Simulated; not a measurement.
Nudged elastic band run: ClH3O2Si

Input:

```yaml
crystal:
  periodic: [false, false, false]
  atoms:
    - { symbol: Si, position_ang: [-0.10409, 0.027982, 0.408584] }
    - { symbol: H, position_ang: [-0.024509, 0.253168, 1.861867] }
    - { symbol: Cl, position_ang: [1.832751, -0.245239, -0.313683] }
    - { symbol: O, position_ang: [-0.812478, 1.368082, -0.228492] }
    - { symbol: H, position_ang: [-1.062362, 1.340559, -1.160509] }
    - { symbol: O, position_ang: [-0.978662, -1.307458, -0.023022] }
    - { symbol: H, position_ang: [-0.501149, -2.133496, -0.162046] }
basis:
  gaussian: { orbitals: def2-SVP }
hamiltonian:
  xc: b3lyp
  dispersion: d4
neb:
  order_check: false
  images: 7
  f_tol: 0.2
  max_iterations: 60
  final_atoms:
    - { symbol: Si, position_ang: [-0.43110262, 0.13635471, -0.04715344] }
    - { symbol: H, position_ang: [1.83909984, 0.04032601, 1.13666013] }
    - { symbol: Cl, position_ang: [2.95451762, -0.30219768, 1.7212462] }
    - { symbol: O, position_ang: [-1.33619135, 1.40671073, -0.60896173] }
    - { symbol: H, position_ang: [-2.17815197, 1.20973606, -1.0496075] }
    - { symbol: O, position_ang: [-1.40722435, -1.15034137, -0.49516609] }
    - { symbol: H, position_ang: [-1.09144616, -2.03699045, -0.27431856] }
  initial_path:
    images:
      - { positions_ang: [[-0.10409, 0.027982, 0.408584], [-0.024509, 0.253168, 1.861867], [1.832751, -0.245239, -0.313683], [-0.812478, 1.368082, -0.228492], [-1.062362, 1.340559, -1.160509], [-0.978662, -1.307458, -0.023022], [-0.501149, -2.133496, -0.162046]] }
      - { positions_ang: [[-0.07771821, 0.02083715, 0.30773984], [0.13889317, 0.19005038, 1.78187149], [1.93779577, -0.1850355, -0.08401447], [-0.80286097, 1.36880714, -0.31497299], [-1.22852118, 1.29087406, -1.07491997], [-0.92897916, -1.32329524, -0.15968825], [-0.68910842, -2.05863999, -0.07331665]] }
      - { positions_ang: [[-0.05134643, 0.0136923, 0.20689567], [0.30229534, 0.12693276, 1.70187598], [2.04284053, -0.124832, 0.14565407], [-0.79324394, 1.36953228, -0.40145399], [-1.39468036, 1.24118912, -0.98933093], [-0.87929632, -1.33913248, -0.29635451], [-0.87706783, -1.98378398, 0.01541271]] }
      - { positions_ang: [[-0.02497464, 0.00654745, 0.10605151], [0.46569752, 0.06381514, 1.62188047], [2.1478853, -0.0646285, 0.3753226], [-0.7836269, 1.37025743, -0.48793498], [-1.56083954, 1.19150417, -0.9037419], [-0.82961348, -1.35496972, -0.43302076], [-1.06502725, -1.90892797, 0.10414206]] }
      - { positions_ang: [[0.00139714, -0.0005974, 0.00520735], [0.62909969, 0.00069752, 1.54188496], [2.25293006, -0.004425, 0.60499113], [-0.77400987, 1.37098257, -0.57441597], [-1.72699871, 1.14181923, -0.81815287], [-0.77993064, -1.37080696, -0.56968701], [-1.25298666, -1.83407196, 0.19287141]] }
      - { positions_ang: [[-0.1067278, 0.03364062, -0.00788285], [0.93159973, 0.01060464, 1.44057875], [2.42832695, -0.07886817, 0.8840549], [-0.91455524, 1.37991461, -0.58305241], [-1.83978703, 1.15879844, -0.87601653], [-0.93675407, -1.31569056, -0.55105678], [-1.21260154, -1.88480158, 0.07607392]] }
      - { positions_ang: [[-0.21485274, 0.06787865, -0.02097305], [1.23409977, 0.02051176, 1.33927255], [2.60372384, -0.15331134, 1.16311866], [-1.05510061, 1.38884665, -0.59168885], [-1.95257534, 1.17577765, -0.93388019], [-1.09357749, -1.26057417, -0.53242655], [-1.17221641, -1.9355312, -0.04072357]] }
      - { positions_ang: [[-0.32297768, 0.10211668, -0.03406325], [1.5365998, 0.03041889, 1.23796634], [2.77912073, -0.22775451, 1.44218243], [-1.19564598, 1.39777869, -0.60032529], [-2.06536365, 1.19275685, -0.99174384], [-1.25040092, -1.20545777, -0.51379632], [-1.13183129, -1.98626083, -0.15752107]] }
      - { positions_ang: [[-0.43110262, 0.13635471, -0.04715344], [1.83909984, 0.04032601, 1.13666013], [2.95451762, -0.30219768, 1.7212462], [-1.33619135, 1.40671073, -0.60896173], [-2.17815197, 1.20973606, -1.0496075], [-1.40722435, -1.15034137, -0.49516609], [-1.09144616, -2.03699045, -0.27431856]] }
```

Command:

```bash
$ dft run input.yaml --threads 1 --pin off --max-ram 2048MiB --backend cpu --events-out ev --progress --plain --runs-dir out
```

Output, in part (warnings, iteration lines, the closing report on the highest movable image, with atoms numbered from 0):

```
NEB end point (image 0): max|allowed force component| = 1.267e-2 eV/Å (the criterion of neb.relax_end_points is 4.000e-2)
NEB end point (image 8): max|allowed force component| = 1.473e-2 eV/Å (the criterion of neb.relax_end_points is 4.000e-2)
NEB iter   1: max|band force component| = 3.119e1 eV/Å  barrier→ = 4.3090 eV  barrier← = 2.0592 eV  Δτ_max = 0.2000 Å  (224 SCF iters)
NEB iter   2: max|band force component| = 1.199e0 eV/Å  barrier→ = 3.3952 eV  barrier← = 1.1454 eV  Δτ_max = 0.1949 Å  (203 SCF iters)
NEB iter   3: max|band force component| = 1.650e0 eV/Å  barrier→ = 3.0137 eV  barrier← = 0.7639 eV  Δτ_max = 0.1003 Å  (187 SCF iters)
NEB iter   4: max|band force component| = 2.348e0 eV/Å  barrier→ = 2.8673 eV  barrier← = 0.6175 eV  Δτ_max = 0.0506 Å  (181 SCF iters)
NEB iter   5: max|band force component| = 6.368e-1 eV/Å  barrier→ = 2.8895 eV  barrier← = 0.6397 eV  Δτ_max = 0.0995 Å  (178 SCF iters)
NEB iter   6: max|band force component| = 5.888e-1 eV/Å  barrier→ = 2.9147 eV  barrier← = 0.6649 eV  Δτ_max = 0.0988 Å  (185 SCF iters)
NEB iter   7: max|band force component| = 1.037e0 eV/Å  barrier→ = 2.9387 eV  barrier← = 0.6889 eV  Δτ_max = 0.0501 Å  (185 SCF iters)
NEB iter   8: max|band force component| = 5.462e-1 eV/Å  barrier→ = 2.9057 eV  barrier← = 0.6559 eV  Δτ_max = 0.0503 Å  (175 SCF iters)
NEB iter   9: max|band force component| = 6.279e-1 eV/Å  barrier→ = 2.8486 eV  barrier← = 0.5988 eV  Δτ_max = 0.0251 Å  (175 SCF iters)
NEB iter  10: max|band force component| = 5.420e-1 eV/Å  barrier→ = 2.8188 eV  barrier← = 0.5690 eV  CI = image 4  Δτ_max = 0.0502 Å  (169 SCF iters)
NEB iter  11: max|band force component| = 3.190e-1 eV/Å  barrier→ = 2.8577 eV  barrier← = 0.6078 eV  CI = image 4  Δτ_max = 0.1007 Å  (172 SCF iters)
NEB iter  12: max|band force component| = 2.080e-1 eV/Å  barrier→ = 2.8561 eV  barrier← = 0.6063 eV  CI = image 4  Δτ_max = 0.0539 Å  (181 SCF iters)
NEB iter  13: max|band force component| = 3.901e-1 eV/Å  barrier→ = 2.8465 eV  barrier← = 0.5967 eV  CI = image 4  Δτ_max = 0.0277 Å  (170 SCF iters)
NEB iter  14: max|band force component| = 1.837e-1 eV/Å  barrier→ = 2.8421 eV  barrier← = 0.5923 eV  CI = image 4  Δτ_max = 0.0000 Å  (349 SCF iters)
Total energy: -24535.60913344 eV, -901.6670048207 hartree
Atom 0 at    -0.511858     0.084055     0.528072 Å, force     0.062582    -0.033475     0.017773 eV/Å
Atom 1 at     0.819748     0.115293     1.395106 Å, force     0.006003    -0.014946    -0.018737 eV/Å
Atom 2 at     2.156726    -0.162420     0.412407 Å, force    -0.016302     0.000300     0.006594 eV/Å
Atom 3 at    -0.938266     1.383762    -0.376345 Å, force    -0.045468     0.057278     0.093702 eV/Å
Atom 4 at    -1.331497     1.254423    -1.250085 Å, force     0.038865    -0.064522    -0.075381 eV/Å
Atom 5 at    -1.028599    -1.239670    -0.312416 Å, force    -0.126525     0.063910    -0.093672 eV/Å
Atom 6 at    -0.816752    -2.131845    -0.014039 Å, force     0.080845    -0.008545     0.069721 eV/Å
Dipole moment:    -0.710910    -0.298571    -0.041728 e Å
```

The forces met the threshold. The threshold of 0.2 eV/Å is loose, so the images may lie well off the minimum-energy path. Neighbouring images differ by up to 1.4 eV, so the band resolves the path poorly. The order of the stationary point at the top wasn't checked. The orbitals stay closed-shell, which can raise the energy where a bond breaks towards radicals; this wasn't checked here.

Final band (atoms are numbered from 1 in the order of the input):

```json
{"image": "0", "path coordinate (Å)": "0.00", "energy (kJ/mol)": "0.0", "Si1–H2 (Å)": "1.47", "Si1–Cl3 (Å)": "2.09", "H2–Cl3 (Å)": "2.90"}
{"image": "1", "path coordinate (Å)": "0.43", "energy (kJ/mol)": "4.0", "Si1–H2 (Å)": "1.47", "Si1–Cl3 (Å)": "2.08", "H2–Cl3 (Å)": "2.79"}
{"image": "2", "path coordinate (Å)": "0.86", "energy (kJ/mol)": "54.8", "Si1–H2 (Å)": "1.45", "Si1–Cl3 (Å)": "2.14", "H2–Cl3 (Å)": "2.40"}
{"image": "3", "path coordinate (Å)": "1.29", "energy (kJ/mol)": "193.2", "Si1–H2 (Å)": "1.46", "Si1–Cl3 (Å)": "2.39", "H2–Cl3 (Å)": "2.03"}
{"image": "4", "path coordinate (Å)": "1.73", "energy (kJ/mol)": "274.2", "Si1–H2 (Å)": "1.59", "Si1–Cl3 (Å)": "2.68", "H2–Cl3 (Å)": "1.68"}
{"image": "5", "path coordinate (Å)": "2.42", "energy (kJ/mol)": "224.0", "Si1–H2 (Å)": "2.22", "Si1–Cl3 (Å)": "3.23", "H2–Cl3 (Å)": "1.32"}
{"image": "6", "path coordinate (Å)": "3.12", "energy (kJ/mol)": "218.6", "Si1–H2 (Å)": "2.54", "Si1–Cl3 (Å)": "3.58", "H2–Cl3 (Å)": "1.30"}
{"image": "7", "path coordinate (Å)": "3.82", "energy (kJ/mol)": "218.1", "Si1–H2 (Å)": "2.53", "Si1–Cl3 (Å)": "3.74", "H2–Cl3 (Å)": "1.31"}
{"image": "8", "path coordinate (Å)": "4.51", "energy (kJ/mol)": "217.1", "Si1–H2 (Å)": "2.56", "Si1–Cl3 (Å)": "3.84", "H2–Cl3 (Å)": "1.31"}
```

Time of the run: 4.3 min on 1 thread of Arm Neoverse V1, with other jobs on the host, peak memory 0.18 GiB.
